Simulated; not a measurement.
Compare A (`C#C[O][GeH2][CH3]`) with its isomer B (`CC#C[O][GeH3]`).

Isolated molecules relaxed with PBE0-D4/def2-TZVP; ΔE leaves out vibrations. CBS: MP2 limit from def2 TZ/QZ plus the TZ coupled-cluster correction, frozen cores. Functionals use def2-TZVPP. B3LYP here is the variant with VWN-RPA as its local correlation; programs differ in this. For Ge outer-core shells are correlated without core-valence functions, which leaves a few kJ/mol of doubt a bond. Scalar relativity is left out up to krypton. One conformer a species, not always the lowest.

Question: Which is lower in electronic energy at CCSD(T)/CBS, and by how much? (An estimate is asked.)

Answer: Computed: A, by 32.7 kJ/mol.

Question: Give E(B) − E(A) in kJ/mol with PBE0-D4, r2SCAN-D4, B3LYP, B2PLYP, ωB97M-V, PBE-D4, CCSD/def2-TZVPP. (An estimate is asked.)

Answer: the program gave: PBE0-D4 24.1, r2SCAN-D4 28.0, B3LYP 22.2, B2PLYP 26.7, ωB97M-V 29.6, PBE-D4 23.9, CCSD/def2-TZVPP 30.2. None reverses the order clearly.

Largest T1 diagnostic: 0.012.

The D4 term adds +3.4 kJ/mol with B3LYP and +1.9 kJ/mol with PBE0; it sums over pairs of atoms, weighted by their polarisabilities, and B3LYP, whose exchange is more repulsive, gets the larger term. In def2-TZVPP, CCSD(T) changes the Hartree–Fock value by +11.0 kJ/mol (the triples alone add +1.4 kJ/mol) and MP2 changes it by +12.9 kJ/mol.

Wall-clock times of runs on species here (11 atoms): PBE-D4/def2-TZVPP single point (2 runs), 2.2 to 2.6 s each; r2SCAN-D4/def2-TZVPP single point (2 runs), 4.4 to 5.5 s each; wB97M-V/def2-TZVPP single point (2 runs), 11 to 13 s each; CCSD(T)/def2-TZVPP single point (2 runs), 4 to 4.4 min each. They ran on 4 threads of Arm Neoverse V1 or Arm Neoverse V2. The hosts were shared, so the times are rough. The program was a development build.
